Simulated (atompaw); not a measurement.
Which change was made? (Am, PAW (atompaw))

atompaw 4.2.0.5 input, output lines left out:

```
Am 95
GGA-PBE scalarrelativistic loggrid 2001 logderivrange -10 5 376
7 7 6 5 0 0
7 1 0
6 2 0
5 3 7
0 0 0
c
c
c
c
c
v
v
c
c
c
c
v
v
c
c
v
v
c
v
3
3.00 2.90 2.25 2.65
n
n
n
y
3.15
n
custom polynom vanderbiltortho sinc
4 0 vpsmatchnc
2.25
3.00
2.15
3.00
1.40
3.00
1.75
3.00
```

Cutoffs, loose and tight: the cutoffs (Ry, on a coarse ladder) from which the occupation-weighted sum of valence levels, in a spherical-Bessel basis at the reference potential, stays within 10 and 1 mRy of its value at 400 Ry. They see the waves, projectors and local potential, not the compensation charge or the core.

The base gives: outcome: generated; cutoff, loose: 90 Ry; cutoff, tight: 160 Ry; bound ghosts: s.

(1) After one change the result is: outcome: generated; cutoff, loose: 55 Ry; cutoff, tight: 90 Ry; bound ghosts: s, p. Which change was it?
A. local potential vpsmatchnc scheme with l = 4 at 0 Ry, radius 1.82 bohr
B. local potential bessel scheme, radius 2.25 bohr
C. core [Rn], valence charge 9; reference 5f7 6d0 7s2 7p0; waves now 7s (bound): rc 3.00 bohr; 7s channel at 1.6 Ry: rc 3.00 bohr; 7p (bound): rc 3.00 bohr; 7p channel at 1.25 Ry: rc 3.00 bohr; 6d (bound): rc 3.00 bohr; 6d channel at 1.25 Ry: rc 3.00 bohr; 5f (bound): rc 1.85 bohr; 5f channel at 2.4 Ry: rc 3.00 bohr; local potential vpsmatchnc scheme with l = 4 at 0 Ry, radius 3.00 bohr; core correction smooth core density matched at 1.75 bohr; augmentation sinc compensation charge, radius 2.60 bohr; PAW radius 3.00 bohr; waves and projectors: custom polynom vanderbiltortho

Results:

(1) C. The others give: local potential vpsmatchnc scheme with l = 4 at 0 Ry, radius 1.82 bohr → outcome: generated; cutoff, loose: 90 Ry; cutoff, tight: 160 Ry; bound ghosts: s, p | local potential bessel scheme, radius 2.25 bohr → outcome: generated; cutoff, loose: 90 Ry; cutoff, tight: 160 Ry; bound ghosts: none.

Time and hardware: 4 timed runs behind this needed 25 to 29 s of wall time each, on one thread (processor not recorded).
